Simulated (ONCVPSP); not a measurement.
## LDA (Perdew-Wang 92) ONCV dataset for No (Z = 102), scalar-relativistic all-electron reference.

```json
{
  "Element": "No (Z = 102)",
  "Generator": "ONCVPSP 4.0.1",
  "Type": "optimised norm-conserving Vanderbilt (ONCV)",
  "Functional": "LDA (Perdew-Wang 92)",
  "Relativity": "scalar-relativistic",
  "Frozen core": "[Xe] 4f14 5d10",
  "Valence charge": "24",
  "Reference configuration": "5f14 6s2 6p6 7s1.5 7p0.5",
  "Partial waves": "6s+7s: rc 1.60 bohr, ncon 4, nbas 8, qcut 6.5 1/bohr, 2 projectors; 6p+7p: rc 2.20 bohr, ncon 4, nbas 7, qcut 5.8 1/bohr, 2 projectors; d scattering state at 0.26 Ha: rc 1.90 bohr, ncon 4, nbas 8, qcut 4.4 1/bohr, 1 projector; 5f: rc 0.90 bohr, ncon 3, nbas 6, qcut 11.7 1/bohr, 2 projectors, debl 1 Ha",
  "Local potential": "polynomial inside 0.90 bohr (lpopt 5, dvloc0 -1 Ha)",
  "Core correction": "none"
}
```

In the d channel the program set the typed energies aside and used 0.050 Ha.

All-electron outer shells of the reference configuration (LDA (PZ), scalar-relativistic, ld1.x):

| shell | level (eV) | outermost node (bohr) | outermost maximum (bohr) |
| --- | --- | --- | --- |
| 5d | -147.59 | 0.36 | 0.65 |
| 6s | -65.42 | 0.64 | 1.09 |
| 6p | -26.95 | 0.73 | 1.35 |
| 5f | -7.03 | 0.36 | 0.79 |
| 7s | -5.04 | 1.45 | 3.00 |
| 7p | -1.35 | 1.94 | 4.89 |

Task: Does the generator finish with these settings?

Result: Yes, a potential is produced and its reference levels are reproduced.

Task: Estimate the cutoffs (Ha) at which the residual kinetic energy of the hardest occupied pseudo-wave falls to 1 and 0.1 mHa per electron.

Result: 182 Ha and 294 Ha.

Task: Does the potential have ghost states?

Result: Ghosts flagged at negative energy: s at -562.7 eV, p at -192.8 eV, d at -76.3 eV, f at -16646.4 eV; no localised positive-energy state flagged. A true bound ghost makes a file unfit for plane-wave use.

Task: Which valence shell sets the plane-wave cutoff?

Result: 5f: 182 Ha for 1 mHa per electron, against 19 Ha for 6s.

Task: Tests: 5f14 6s2 6p6 7s2 7p0; 5f14 6s2 6p6 7s1 7p0; 5f14 6s2 6p6 7s0 7p0; 5f14 6s2 6p6 7s1.5 7p0. Which has the largest error in its energy relative to the reference configuration, and how large is it?

Result: 5f14 6s2 6p6 7s0 7p0, with -13 meV (all-electron minus pseudo) on +18.57 eV.

The ONCVPSP run behind this took 5 s on one thread (processor not recorded).
